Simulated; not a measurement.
Series Mo(CO)5L: binding per atom (eV) at several levels, gas phase, relaxed structures. Core potentials for Mo in the def2 sets, no spin–orbit coupling. Binding counts from free atoms in the multiplicity of their measured ground term, without zero-point energy. Singlets are spin-restricted. Names give formal oxidation states. The structures are stationary points that may keep the symmetry of their start. Remarks come from the PBE and PBE0 runs and from stability tests at other levels; not every state was tested.

```
                   species    state            geometry  PBE-D4/def2-SVP  PBE-D4/def2-TZVP  r2SCAN-D4/def2-TZVP  PBE0-D4/def2-SVP  PBE0-D4/def2-TZVP
   Mo(CNH)(CO)5 (C6HMoNO5)  singlet     PBE-D4/def2-SVP             6.13              6.03                 5.67              5.73               5.65
Mo(C(OH)H)(CO)5 (C6H2MoO6)  singlet  r2SCAN-D4/def2-SVP             5.82              5.73                 5.41              5.46               5.38
```

Estimate the rows for Mo(SeMe2)(CO)5 (C7H6MoO5Se) (singlet, r2SCAN-D4/def2-SVP geometry).


```json
{"species": "Mo(SeMe2)(CO)5 (C7H6MoO5Se)", "state": "singlet", "geometry": "r2SCAN-D4/def2-SVP", "PBE-D4/def2-SVP": "5.24", "PBE-D4/def2-TZVP": "5.17", "r2SCAN-D4/def2-TZVP": "4.94", "PBE0-D4/def2-SVP": "4.98", "PBE0-D4/def2-TZVP": "4.93", "remarks": "no other spin run"}
```

Cost: 39 timed runs behind this (inputs of 14 to 20 atoms) needed 4.9 s to 2.8 min of wall time each (median 13 s), on 2 to 4 threads of AMD EPYC 7R13 or Intel Xeon at 2.5 GHz, plus one NVIDIA H100 GPU for 22 of the runs. The hosts and some GPUs were shared with other jobs. The program was a development build.
